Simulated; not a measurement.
Results of a calculation; reference values are marked as such.
Species: the polonium ion Po3+. Configuration: [Xe] 4f14 5d10 6s1 6p2 (not the ground configuration). Code: a radial shooting solver on a logarithmic mesh with Libxc functionals. Model: non-relativistic Kohn-Sham, PBE, spin-polarised, spherical densities, point nucleus; open shells are filled with parallel spins first (spin-orbit coupling, left out, can overturn this in heavy ions); relativity is left out, which matters for an element this heavy.

Radial electron density D(r) = 4 pi r^2 rho(r):

r (bohr),D(r) (e/bohr),spin D(r)
0.002665,24.33,0.00240
0.003612,38.13,0.00374
0.004856,55.99,0.00545
0.006581,77.24,0.00740
0.008849,96.36,0.00908
0.01199,107.6,0.0102
0.01612,106.6,0.0116
0.02185,100.2,0.0167
0.02938,106.3,0.0290
0.03982,132.9,0.0418
0.05353,153.1,0.0304
0.07255,140.5,-0.00442
0.09754,128.3,0.0165
0.1322,144.3,0.0883
0.1777,126.8,0.0302
0.2409,88.93,0.0281
0.3238,100.3,0.172
0.4389,82.81,0.0108
0.5901,38.62,0.205
0.7997,27.45,0.373
1.075,20.74,-0.0648
1.457,8.739,0.737
1.959,3.411,1.84
2.655,1.456,1.32
3.57,0.3511,0.347
4.838,0.02903,0.0290
6.505,0.0006336,0.000634

D(r) has 4 maxima, at r = 0.0134, 0.0557, 0.141, 0.351 bohr, and minima at 0.0233, 0.0937, 0.253 bohr, inside which lie 1.93, 11.43, 30.62 electrons.

The calculation behind this took 0.18 s on one thread (processor not recorded).
